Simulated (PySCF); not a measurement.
**Working out the ionisation energy of Rn**

Rn [Rn] (1S) → Rn⁺ [Xe] 4f14 5d10 6s2 6p5 (2P). Computed with PySCF 2.14 in x2c-TZVPPall with one added diffuse shell each of s, p, d, f type (12s8p7d4f, 99 functions), with scalar relativity by spin-free X2C-1e. Frozen: [Kr] 4d10 4f14. Energies in hartree (1 hartree = 27.21139 eV):

```json
{"part": "UHF", "Rn (lower)": "-23556.051694", "Rn⁺ (upper)": "-23555.655856"}
{"part": "MP2 opposite-spin", "Rn (lower)": "-0.408969", "Rn⁺ (upper)": "-0.387984"}
{"part": "MP2 same-spin", "Rn (lower)": "-0.238254", "Rn⁺ (upper)": "-0.225548"}
```

**Question.** What does Hartree-Fock give?

**Answer.** (-23555.655856) − (-23556.051694) = 0.395838 hartree = 10.771 eV.

**Question.** What do MP2 and SCS-MP2 (6/5 opposite-spin, 1/3 same-spin) give?

**Answer.** The opposite-spin parts differ by 0.571 eV and the same-spin parts by 0.346 eV. MP2: 10.771 + (0.571) + (0.346) = 11.688 eV. SCS-MP2: 10.771 + 1.2 × (0.571) + (0.346)/3 = 11.572 eV.

A first-order spin-orbit estimate adds -1.121 eV to MP2 (valence and next inner shell), giving 10.567 eV against 10.748 eV (measured; NIST Atomic Spectra Database, ionization energies).

What remains against the reference includes basis incompleteness, the frozen core and correlation beyond second order.
